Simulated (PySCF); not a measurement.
Input for PySCF:
```python
from pyscf import gto, scf, cc

mol = gto.M(
    atom='''
Cl    2.09141099    0.25449089    0.59949348
C     1.01747801   -0.42814838   -0.55146569
C    -0.38233112   -0.26504350   -0.44338425
Cl   -1.12195689    1.23301851   -0.87628124
Cl   -1.28150018   -1.18533211    0.70691994
H     1.49390213   -0.97786253   -1.34314731
''',
    basis='sto-3g',
    spin=2,
    verbose=4,
)

mf = scf.UHF(mol)
mf.kernel()

mycc = cc.CCSD(mf, frozen=16)
mycc.kernel()
et = mycc.ccsd_t()
print('E(CCSD(T)) = %.10f' % (mycc.e_tot + et))
```

Problem. What does this run give for the SCF-reference Mulliken (on the basis functions themselves) charges in atom order, total energy, SCF-reference <S^2>, SCF-reference dipole moment, SCF-reference HOMO energy, MP2 correlation energy?

Solution. 
| Quantity | Value |
|---|---|
| SCF-reference Mulliken (on the basis functions themselves) charges in atom order | Cl1 -0.09, C2 0.01, C3 0.10, Cl4 -0.07, Cl5 -0.07, H6 0.12 |
| total energy | -1439.1478 Eh |
| SCF-reference <S^2> | 2.014 |
| SCF-reference dipole moment | 2.02 D |
| SCF-reference HOMO energy | -9.22 eV |
| MP2 correlation energy | -0.0999 Eh |

These values belong to the state on which the SCF converged, which isn't shown to be the lowest.
